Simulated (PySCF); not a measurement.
Computed properties of Si(H)(NHSiH3)2(Me) (CH12N2Si3), SMILES C[SiH](N[SiH3])N[SiH3]

Si(H)(NHSiH3)2(Me) (CH₁₂N₂Si₃), SMILES C[SiH](N[SiH3])N[SiH3]. The structure is a stationary point at r2SCAN-D4/def2-SVP. Other conformers were not sampled. All values are computed for the isolated molecule unless a solvent is named; none is compared with measurement here.

**Structure.** All 48 harmonic modes at r2SCAN-D4/def2-SVP (PySCF) are real, so it is a minimum. With heavy atoms numbered as in [SiH:1]([CH3:2])([NH:3][SiH3:4])[NH:5][SiH3:6], the shortest bond between them is Si1–N5 at 1.742 Å and the longest Si1–C2 at 1.871 Å.

**Vibrations.** The strongest infrared lines (harmonic, unscaled, degenerate partners summed) lie at 902 cm⁻¹ (476 km/mol, H 55 %, Si 23 %, N 19 %), 877 cm⁻¹ (442 km/mol, H 65 %, Si 19 %, N 11 %), 2195 cm⁻¹ (237 km/mol, H 96 %). The softest mode is at 34 cm⁻¹ and the zero-point energy is 80.6 kcal/mol.

**Electronic structure.** PBE0/def2-TZVP (PySCF) places the frontier levels at -7.24 and 0.18 eV, a gap of 7.42 eV, and gives a dipole moment of 1.08 D. PBE/def2-TZVP (PySCF) at the same geometry gives -5.93 and -0.65 eV, so its gap is 2.14 eV narrower. An orbital gap is neither the optical nor the fundamental gap.

**Excitations.** TDA-PBE0/def2-SVPD (PySCF) has S1 at 6.12 eV (203 nm, f = 0.014, weak); the most intense of the 6 singlets computed lies at 7.11 eV (f = 0.08). T1 (TDA) is at 5.86 eV, 0.26 eV under S1. TDA-PBE/def2-SVPD (PySCF) puts S1 at 5.27 eV. No vertical singlet excitation falls in the visible range (under 3.1 eV).

**NMR.** GIAO shifts at PBE0/pcSseg-1 (PySCF) (non-relativistic, atoms alike by connectivity averaged): ¹³C at 1.5 ppm against TMS; ¹H from 0.4 to 5.4 ppm against TMS; ²⁹Si from -56.8 to -14.1 ppm against TMS.

**Solvation.** SMD-M06-2X/6-31G* (PySCF) gives 2.2 kcal/mol in water, -3.4 kcal/mol in ethanol, -1.8 kcal/mol in toluene (1 M in both phases, gas-phase geometry); of these solvents ethanol holds the molecule best.
